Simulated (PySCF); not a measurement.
H₅PSi, charge +1, doublet, at a GFN2-xTB geometry (a state made from the parent by changing its charge; the spin is typed, not shown lowest); DF-MP2/def2-SVP (PySCF).

A correct input:

The PySCF input:
```python
from pyscf import gto, scf, mp

mol = gto.Mole()
mol.atom = '''
    Si   -1.195028    0.136919    0.114051
    P     1.147028   -0.116950   -0.169152
    H    -1.666119   -0.899850   -0.798015
    H    -1.344761    1.528811   -0.296658
    H    -1.311112   -0.142737    1.545919
    H     1.785525   -1.337730   -0.004754
    H     2.061433    0.688891    0.494078
'''
mol.basis = 'def2-svp'
mol.charge = 1
mol.spin = 1
mol.verbose = 4
mol.build()

mf = scf.UHF(mol)
mf = mf.density_fit(auxbasis='def2-universal-jkfit')
mf.kernel()

pt = mp.MP2(mf, frozen=10)
pt.kernel()
print('E(MP2) = %.10f' % pt.e_tot)
```

It converges to -632.28497 Eh.

Edit:
```diff
-pt = mp.MP2(mf, frozen=10)
+pt = mp.MP2(mf, frozen=[1, 2, 3, 4, 5, 6, 7, 8, 9, 10])
 pt.kernel()
```

Question: Predict the outcome of the edited job.

Answer: The frozen orbitals were listed from 1, but PySCF counts from 0. The run ends without an error, but with the wrong result: -632.24287 Eh against -632.28497 Eh for the correct input (26.42 kcal/mol). Signs: MP2 correlation energy -0.1574 Eh in place of -0.1995 Eh.

Edit:
```diff
-pt = mp.MP2(mf, frozen=10)
+pt = mp.MP2(mf)
 pt.kernel()
+pt.frozen = 10
 print('E(MP2) = %.10f' % pt.e_tot)
```

Question: What happens when this is run?

Answer: frozen was set behind kernel(). The run ends without an error, but with the wrong result: -632.30366 Eh against -632.28497 Eh for the correct input (-11.73 kcal/mol). Signs: MP2 correlation energy -0.2182 Eh in place of -0.1995 Eh.

Edit:
```diff
-pt = mp.MP2(mf, frozen=10)
+pt = mp.MP2(mf)
 pt.kernel()
```

Question: Predict the outcome of the edited job.

Answer: frozen was left out, so core electrons are correlated in a valence basis. The run ends without an error, but with the wrong result: -632.30366 Eh against -632.28497 Eh for the correct input (-11.73 kcal/mol). Signs: MP2 correlation energy -0.2182 Eh in place of -0.1995 Eh.

Edit:
```diff
-pt = mp.MP2(mf, frozen=10)
-pt.kernel()
+pt = mp.MP2(mf)
+pt.kernel(10)
 print('E(MP2) = %.10f' % pt.e_tot)
```

Question: What does the program do after this edit?

Answer: The core count was passed to kernel() in place of the constructor. The run ends without an error, but with the wrong result: -632.30366 Eh against -632.28497 Eh for the correct input (-11.73 kcal/mol). Signs: MP2 correlation energy -0.2182 Eh in place of -0.1995 Eh.
